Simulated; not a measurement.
Results of a calculation; reference values are marked as such.
Ra I, configuration [Rn] 7s2. Code: a radial shooting solver on a logarithmic mesh with Libxc functionals. Model: non-relativistic Kohn-Sham, exchange-only LDA, spin-polarised, spherical densities, point nucleus; relativity is left out, which matters for an element this heavy.

Normalised radial functions P(r) = r R(r), r in bohr:

r              5d       6p       7s
0.00344    0.0003   0.0064   0.0220
0.004776   0.0008   0.0117   0.0267
0.00663    0.0021   0.0208   0.0305
0.009203   0.0051   0.0356   0.0315
0.01278    0.0124   0.0581   0.0268
0.01774    0.0287   0.0885   0.0135
0.02462    0.0630   0.1212  -0.0094
0.03418    0.1280   0.1395  -0.0363
0.04744    0.2335   0.1142  -0.0511
0.06586    0.3640   0.0194  -0.0324
0.09143    0.4429  -0.1217   0.0235
0.1269     0.3290  -0.1951   0.0708
0.1762    -0.0631  -0.0656   0.0370
0.2446    -0.5300   0.1975  -0.0662
0.3395    -0.5782   0.2506  -0.0912
0.4713     0.0410  -0.0858   0.0414
0.6491     0.8496  -0.4084   0.1479
0.901      1.1685  -0.2135   0.0286
1.251      0.8414   0.3896  -0.1928
1.736      0.3568   0.7857  -0.2003
2.41       0.0857   0.6863   0.0728
3.346      0.0103   0.3488   0.3843
4.645      0.0005   0.1050   0.4967
6.448      0.0000   0.0171   0.3810
8.951      0.0000   0.0012   0.1807
12.43      0.0000   0.0000   0.0495
17.25      0.0000   0.0000   0.0070

5d: eigenvalue -75.247 eV, 2 radial nodes at r = 0.169, 0.464 bohr, <r> = 0.986 bohr, 90 % of the charge inside 1.44 bohr. 6p: eigenvalue -16.117 eV, 4 radial nodes at r = 0.0691, 0.192, 0.442, 1.02 bohr, <r> = 2.15 bohr, 90 % of the charge inside 3.12 bohr. 7s: eigenvalue -2.362 eV, 6 radial nodes at r = 0.0218, 0.0809, 0.200, 0.435, 0.939, 2.25 bohr, <r> = 5.33 bohr, 90 % of the charge inside 7.82 bohr.

Time and hardware: the run behind this took 0.27 s of wall time on one thread (processor not recorded).
